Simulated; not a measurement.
All-electron atom: Hs5.5+ in [Hg] 5f14 6p5.5 6d3 (fractional occupations, a model configuration).

Calculated with a radial shooting solver on a logarithmic mesh with Libxc functionals: Dirac Kohn-Sham, PBE, spin-unpolarised, spherical densities, point nucleus; open shells are shared between the two j in proportion to 2j + 1.

Energy parts (hartree):
| part | energy |
|---|---|
| total | -42957.4777 |
| kinetic | 60004.9521 |
| electron-nucleus | -117547.7029 |
| Hartree | 15237.7200 |
| exchange-correlation | -652.4469 |

Orbitals (lengths in bohr, moments of r in powers of bohr):
orbital	occ.	eigenvalue (hartree)	<1/r>
1s1/2	2	-6415.122	173.9
2s1/2	2	-1282.504	45.85
2p1/2	2	-1241.006	45.51
2p3/2	4	-915.1439	27.52
3s1/2	2	-341.4392	16.13
3p1/2	2	-322.9969	15.95
3p3/2	4	-244.8253	11.16
3d3/2	4	-218.3777	11.06
3d5/2	6	-204.4825	10.30
4s1/2	2	-97.01711	6.859
4p1/2	2	-88.42242	6.717
4p3/2	4	-66.48425	5.086
4d3/2	4	-53.76925	4.917
4d5/2	6	-50.11015	4.647
4f5/2	6	-33.38452	4.427
4f7/2	8	-32.32525	4.326
5s1/2	2	-25.87506	3.144
5p1/2	2	-22.18968	3.019
5p3/2	4	-16.11112	2.387
5d3/2	4	-10.93010	2.178
5d5/2	6	-10.05691	2.067
5f5/2	6	-4.07511	1.658
5f7/2	8	-3.90816	1.615
6s1/2	2	-6.25816	1.366
6p1/2	1.83333	-5.01642	1.249
6p3/2	3.66667	-3.82994	0.9937
6d3/2	1.2	-2.40609	0.7867
6d5/2	1.8	-2.29290	0.7489

The highest occupied level is 6d5/2 at -62.393 eV. The density falls to 0.001 e/bohr^3 at r = 3.17 bohr. Summed over all electrons, <r^2> = 41.80 bohr^2, which gives a Langevin (diamagnetic) susceptibility term of -33.1 x 10^-6 cm^3/mol.

Timing: the calculation behind this took 0.26 s on one thread (processor not recorded).
